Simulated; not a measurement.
Reactions of CH6AlFGeO, SMILES `[CH3][Al]([F])[O][GeH3]`.

Gas-phase electronic energies from the program, PBE0-D4/def2-TZVP geometries. CBS: MP2 limit from def2 TZ/QZ plus the TZ coupled-cluster correction, frozen cores. This one scheme is used for every species. For Ge outer-core shells are correlated without core-valence functions, which leaves a few kJ/mol of doubt a bond. Scalar relativity is left out up to krypton. Each species was taken in one conformer, which may not be the lowest.

Problem. Order these by ΔE at CCSD(T)/CBS, lowest first. (Best estimate.)
A. `[CH3][Al]([F])[O][GeH3]` + H₂S → `[CH3][Al]([F])[SH]` + `[OH][GeH3]`
B. `[CH3][Al]([F])[O][GeH3]` + `B1CBO1` → `[GeH3][CH]1BOB1` + `[CH3][Al]([OH])[F]`
C. `[CH3][Al]([F])[O][GeH3]` + CH₃NH₂ → `C[NH][Al]([CH3])[F]` + `[OH][GeH3]`
D. `[CH3][Al]([F])[O][GeH3]` + CH₃OH → `C[O][GeH3]` + `[CH3][Al]([OH])[F]`

Solution. D (+13.0 kJ/mol), B (+22.1 kJ/mol), A (+42.0 kJ/mol), C (+65.4 kJ/mol).

Largest T1 diagnostic: 0.014, for `B1CBO1`.

Wall times of runs on species here: PBE0-D4/def2-TZVP vibrational analysis (10 runs), 2.9 to 98 s each. They ran on 2 to 4 threads of various AMD EPYC, Arm Neoverse and Intel Xeon processors (where recorded). Some shared hosts; development build.
